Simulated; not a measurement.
Born–Oppenheimer molecular dynamics of C₂H₈ClIn (12 atoms, charge 0, multiplicity 1). It starts at the highest image of a converged band. Of that band: Neighbouring images differ by up to 1.8 eV, so the band resolves the path poorly. A vibrational analysis at the climbing image gives one clearly imaginary mode, 1793i cm⁻¹: a first-order saddle point.

Method: RKS BHLYP-D4/def2-SVP.

| Quantity | Value |
| --- | --- |
| ensemble | NVE (velocity Verlet) |
| time step | 0.5 fs |
| steps asked | 200 |
| starting velocities drawn for | 100 K |
| seed | 2722 |

Frames 5 fs apart, positions in Å, forces in eV/Å.

Velocities at 15 fs (Å/ps):

```
In 0.23 0.79 0.86
C 0.37 7.86 -8.78
H -1.51 -3.66 -28.72
H 11.45 13.72 14.51
H 7.49 8.73 16.41
C 0.62 -2.66 -0.46
H 4.92 -7.09 5.71
H 6.31 2.34 -11.09
H -2.05 13.59 17.80
Cl -0.73 -0.07 0.71
H -17.04 -93.86 -17.74
H -22.04 -82.90 -10.36
```

```xyz
12
Properties=species:S:1:pos:R:3:forces:R:3 time_fs=15 energy_less_start_eV=-0.988 T=864
In 0.023 -0.257 -0.041 0.42 1.33 1.83
C -0.018 -0.037 2.276 0.37 0.36 -0.80
H -0.421 -0.897 2.816 -0.12 0.03 0.02
H 1.005 0.114 2.617 0.37 -0.22 -0.01
H -0.532 0.865 2.607 -0.41 0.01 -0.20
C 1.972 -0.164 -0.971 -0.59 -0.37 -0.15
H 2.591 -0.992 -0.655 0.17 -0.27 0.11
H 1.904 -0.144 -2.049 0.07 0.05 -0.36
H 2.397 0.760 -0.600 0.09 0.31 0.09
Cl -1.997 0.744 -0.740 -0.12 -0.19 -0.36
H -0.494 -2.454 0.709 -0.07 0.60 0.73
H -0.472 -1.850 1.253 -0.18 -1.65 -0.91
12
Properties=species:S:1:pos:R:3:forces:R:3 time_fs=20 energy_less_start_eV=-1.310 T=1114
In 0.025 -0.251 -0.034 0.38 1.14 1.73
C -0.007 0.006 2.229 0.68 -0.07 0.10
H -0.435 -0.901 2.679 0.05 0.26 0.07
H 1.020 0.134 2.647 -0.42 -0.39 -0.51
H -0.537 0.882 2.640 -0.27 -0.29 -0.63
C 1.974 -0.177 -0.976 0.06 0.00 -0.20
H 2.606 -1.014 -0.633 -0.24 0.34 -0.18
H 1.950 -0.127 -2.077 0.09 0.01 0.47
H 2.364 0.774 -0.544 -0.16 -0.59 -0.38
Cl -2.001 0.743 -0.737 -0.12 -0.19 -0.39
H -0.585 -2.894 0.656 0.02 -1.33 -1.32
H -0.597 -2.379 1.148 -0.08 1.12 1.24
12
Properties=species:S:1:pos:R:3:forces:R:3 time_fs=25 energy_less_start_eV=-1.437 T=1211
In 0.027 -0.244 -0.024 0.40 1.03 1.07
C 0.013 0.047 2.180 -0.63 -1.08 -0.61
H -0.446 -0.864 2.563 -0.08 -0.18 0.25
H 1.003 0.080 2.595 0.64 0.23 0.15
H -0.610 0.859 2.542 0.01 0.36 -0.27
C 1.972 -0.192 -0.984 -0.81 -0.35 -0.01
H 2.594 -0.998 -0.634 0.28 -0.44 0.12
H 2.014 -0.106 -2.054 -0.09 -0.05 -0.55
H 2.319 0.722 -0.539 0.37 0.65 0.25
Cl -2.006 0.740 -0.738 -0.09 -0.20 -0.36
H -0.680 -3.408 0.529 -0.01 0.26 0.21
H -0.733 -2.899 1.096 0.02 -0.23 -0.24
12
Properties=species:S:1:pos:R:3:forces:R:3 time_fs=30 energy_less_start_eV=-1.355 T=1149
In 0.030 -0.234 -0.012 0.43 0.85 0.16
C 0.025 0.068 2.122 -0.19 -1.17 0.31
H -0.465 -0.845 2.501 0.14 0.18 0.21
H 1.056 0.073 2.544 -0.84 0.48 -0.19
H -0.664 0.890 2.374 0.71 -0.02 -0.01
C 1.961 -0.212 -0.993 0.57 0.43 -0.06
H 2.610 -1.034 -0.628 -0.38 0.39 -0.23
H 2.056 -0.102 -2.090 -0.25 -0.19 0.58
H 2.331 0.741 -0.518 -0.17 -0.79 -0.45
Cl -2.011 0.737 -0.741 -0.03 -0.21 -0.32
H -0.770 -3.900 0.397 -0.19 0.93 1.23
H -0.875 -3.436 1.043 0.20 -0.88 -1.24
12
Properties=species:S:1:pos:R:3:forces:R:3 time_fs=35 energy_less_start_eV=-1.373 T=1163
In 0.034 -0.222 0.000 0.48 0.54 -0.91
C 0.029 0.065 2.067 -0.78 -0.62 0.26
H -0.465 -0.801 2.497 -0.12 -0.04 0.46
H 1.008 0.170 2.482 0.72 0.16 0.34
H -0.590 0.941 2.208 -0.11 0.27 0.32
C 1.955 -0.227 -1.002 -0.72 -0.40 -0.04
H 2.575 -1.032 -0.654 0.25 -0.60 0.19
H 2.045 -0.133 -2.066 -0.21 -0.04 -0.72
H 2.337 0.665 -0.557 0.45 0.92 0.38
Cl -2.017 0.731 -0.746 0.04 -0.23 -0.28
H -0.868 -4.346 0.321 0.35 -0.83 -1.54
H -1.006 -4.007 0.931 -0.34 0.87 1.53
12
Properties=species:S:1:pos:R:3:forces:R:3 time_fs=40 energy_less_start_eV=-1.320 T=1121
In 0.039 -0.210 0.010 0.39 0.23 -1.83
C 0.023 0.054 2.024 0.45 0.91 2.39
H -0.480 -0.743 2.588 0.11 0.42 0.06
H 1.029 0.287 2.458 -0.66 -0.64 -0.37
H -0.515 1.018 2.107 -0.21 -0.59 0.26
C 1.942 -0.245 -1.013 0.66 0.34 -0.16
H 2.554 -1.104 -0.662 -0.40 0.46 -0.23
H 1.982 -0.180 -2.120 -0.12 -0.04 0.69
H 2.400 0.688 -0.567 -0.35 -0.87 -0.55
Cl -2.022 0.725 -0.752 0.12 -0.24 -0.25
H -0.956 -4.823 0.192 -0.06 0.10 0.22
H -1.146 -4.541 0.872 0.06 -0.08 -0.22
12
Properties=species:S:1:pos:R:3:forces:R:3 time_fs=45 energy_less_start_eV=-1.281 T=1092
In 0.045 -0.196 0.017 0.17 0.05 -1.89
C 0.020 0.056 2.022 -0.74 0.46 1.82
H -0.483 -0.618 2.705 -0.09 -0.29 0.01
H 0.992 0.287 2.390 1.10 -0.16 0.38
H -0.504 1.005 2.071 -0.45 0.30 0.23
C 1.935 -0.261 -1.026 -1.02 -0.59 -0.10
H 2.479 -1.128 -0.702 0.32 -0.53 0.17
H 1.890 -0.234 -2.096 -0.05 0.04 -0.71
H 2.430 0.606 -0.658 0.57 0.95 0.32
Cl -2.027 0.717 -0.761 0.19 -0.23 -0.23
H -1.040 -5.284 0.068 -0.50 0.40 1.49
H -1.288 -5.086 0.807 0.50 -0.39 -1.49
12
Properties=species:S:1:pos:R:3:forces:R:3 time_fs=50 energy_less_start_eV=-1.338 T=1136
In 0.052 -0.183 0.020 -0.13 0.09 -1.08
C 0.009 0.070 2.059 0.38 0.78 1.93
H -0.494 -0.543 2.814 0.16 -0.37 -0.39
H 1.079 0.230 2.371 -1.08 0.02 -0.06
H -0.563 1.019 2.088 0.54 -0.10 0.21
C 1.916 -0.282 -1.043 0.47 0.14 -0.51
H 2.440 -1.208 -0.727 -0.17 0.55 -0.20
H 1.793 -0.281 -2.145 0.18 0.02 0.62
H 2.521 0.616 -0.727 -0.59 -0.90 -0.31
Cl -2.030 0.707 -0.771 0.24 -0.22 -0.22
H -1.149 -5.730 0.013 0.59 -0.20 -1.52
H -1.406 -5.643 0.674 -0.59 0.20 1.52
12
Properties=species:S:1:pos:R:3:forces:R:3 time_fs=55 energy_less_start_eV=-1.474 T=1240
In 0.058 -0.170 0.021 -0.32 0.29 0.06
C 0.000 0.097 2.131 -0.86 -0.32 -0.13
H -0.484 -0.559 2.848 -0.10 -0.37 -0.21
H 1.032 0.185 2.368 0.98 0.39 0.62
H -0.531 1.042 2.159 0.12 0.45 0.31
C 1.900 -0.305 -1.068 -0.83 -0.66 -0.25
H 2.390 -1.220 -0.778 0.28 -0.44 0.14
H 1.726 -0.323 -2.126 -0.03 0.00 -0.68
H 2.536 0.516 -0.831 0.49 0.87 0.36
Cl -2.032 0.695 -0.783 0.28 -0.22 -0.21
H -1.239 -6.189 -0.096 0.00 0.00 0.01
H -1.541 -6.187 0.594 0.00 0.00 -0.01
12
Properties=species:S:1:pos:R:3:forces:R:3 time_fs=60 energy_less_start_eV=-1.505 T=1266
In 0.063 -0.155 0.021 -0.35 0.64 0.96
C -0.016 0.121 2.204 1.31 0.25 -0.41
H -0.488 -0.648 2.824 -0.08 0.31 -0.20
H 1.072 0.209 2.473 -0.95 -0.15 0.04
H -0.458 1.128 2.303 -0.12 -0.54 0.24
C 1.875 -0.336 -1.100 0.65 -0.07 -0.74
H 2.379 -1.278 -0.816 -0.18 0.38 -0.12
H 1.667 -0.363 -2.186 0.20 0.03 0.48
H 2.584 0.508 -0.888 -0.76 -0.62 -0.06
Cl -2.032 0.682 -0.796 0.28 -0.24 -0.19
H -1.325 -6.639 -0.204 -0.74 -0.21 1.50
H -1.680 -6.740 0.513 0.74 0.21 -1.50
12
Properties=species:S:1:pos:R:3:forces:R:3 time_fs=65 energy_less_start_eV=-1.557 T=1305
In 0.068 -0.140 0.024 -0.22 0.88 1.41
C -0.013 0.148 2.267 -0.05 -0.23 -1.18
H -0.517 -0.683 2.764 -0.17 0.24 0.05
H 0.998 0.209 2.610 0.93 -0.29 0.27
H -0.428 1.128 2.497 -0.60 -0.11 -0.11
C 1.857 -0.371 -1.144 -0.59 -0.67 -0.11
H 2.351 -1.295 -0.867 0.13 -0.27 0.09
H 1.639 -0.397 -2.198 -0.08 0.01 -0.50
H 2.525 0.440 -0.937 0.37 0.69 0.24
Cl -2.030 0.668 -0.810 0.27 -0.25 -0.16
H -1.447 -7.101 -0.245 0.67 0.35 -1.21
H -1.784 -7.280 0.365 -0.67 -0.35 1.21
12
Properties=species:S:1:pos:R:3:forces:R:3 time_fs=70 energy_less_start_eV=-1.565 T=1310
In 0.072 -0.122 0.030 -0.08 0.91 1.52
C -0.004 0.172 2.310 0.64 -0.33 -0.27
H -0.581 -0.668 2.709 0.09 -0.06 0.01
H 1.017 0.145 2.775 -0.79 -0.05 -0.54
H -0.511 1.084 2.664 0.12 -0.12 -0.56
C 1.832 -0.416 -1.192 0.13 0.22 -0.15
H 2.341 -1.345 -0.906 -0.05 0.21 -0.08
H 1.607 -0.426 -2.270 0.08 0.02 0.37
H 2.489 0.452 -0.951 -0.37 -0.59 -0.20
Cl -2.026 0.652 -0.826 0.24 -0.23 -0.10
H -1.546 -7.558 -0.332 0.13 0.09 -0.21
H -1.910 -7.825 0.262 -0.13 -0.09 0.21
```

Of the whole run (100 fs, mean temperature of the second half 1300 K): The conserved energy stayed within 0.17 meV per atom of its start (net change -0.064 meV per atom), so the integration is sound. The kinetic energy rose, since the run started high on the potential surface and went downhill. It ends in pieces (C2H6ClIn + H2), so much of that is their flight and rotation, not heat. A run of 0.1 ps of so small a system gives no equilibrium averages. The orbitals stay closed-shell, which can raise the energy where a bond breaks towards radicals; this wasn't checked here.

The run took 6.2 min on 4 threads of Arm Neoverse V1, with other jobs on the host, peak memory 0.28 GiB.
